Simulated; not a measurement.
WCp(NO)2(OMe) (C₆H₈N₂O₃W). The state is a singlet with charge 0. Geometry PBE-D4/def2-SVP, basis def2-TZVP.

Cartesian coordinates in Å:
```
W 0.0380 -0.5025 -0.5177
C 0.9785 0.9768 1.1468
C 1.8822 -0.1217 0.8999
C 1.2474 -1.3227 1.3393
C -0.0527 -0.9750 1.8593
C -0.2018 0.4377 1.7396
H 1.1741 2.0353 0.9354
H 2.8870 -0.0433 0.4671
H 1.6801 -2.3308 1.3079
H -0.7926 -1.6716 2.2721
H -1.1027 1.0060 2.0019
N -0.1518 -2.1965 -1.2360
O -0.0911 -3.3455 -1.5351
N 0.9917 0.0683 -1.9861
O 1.7915 0.4358 -2.7870
O -1.7800 0.2328 -0.7802
C -2.0556 1.5441 -1.1916
H -1.6301 2.3174 -0.5016
H -3.1579 1.7009 -1.2214
H -1.6541 1.7546 -2.2128
```

```
run  HOMO (eV)  LUMO (eV)
  A      -4.71      -3.47
  B      -6.00      -2.72
  C      -8.15      -0.62
  D      -5.00      -3.53
  E      -4.79      -3.57
```

In the def2 sets W takes a core potential; there is no spin–orbit coupling. Single mean-field runs in def2-TZVP are fitted with def2-universal-jkfit.

The runs used PBE, PBE0, r2SCAN, revPBE, ωB97M-V. Estimate which is which.

A revPBE (0 % exact exchange); B PBE0 (25 % exact exchange); C ωB97M-V (range-separated); D r2SCAN (0 % exact exchange); E PBE (0 % exact exchange). Exact exchange lowers occupied and raises empty levels; among semilocal functionals meta-GGAs tend to open the gap a little, and such runs are hard to tell apart. The gap grows from 1.21 eV (PBE) to 7.53 eV (ωB97M-V). The restricted singlet is unstable towards broken spin symmetry in Hartree–Fock (as tested in another run); at revPBE-D4/def2-TZVP, PBE0-D4/def2-TZVP, ωB97M-V/def2-TZVP, r2SCAN-D4/def2-TZVP this wasn't settled.

Wall-clock times with 20 atoms in the input: PBE0-D4/def2-TZVP single point, 3.1 s; PBE-D4/def2-TZVP single point, 3.5 s; revPBE-D4/def2-TZVP single point, 3.5 s; r2SCAN-D4/def2-TZVP single point, 3.7 s; wB97M-V/def2-TZVP single point, 4.2 s. They ran on one NVIDIA H100 GPU, with 2 threads of AMD EPYC 7R13. The times give a sense of scale, and aren't a controlled comparison. The hosts and some GPUs were shared with other jobs. The program was a development build.
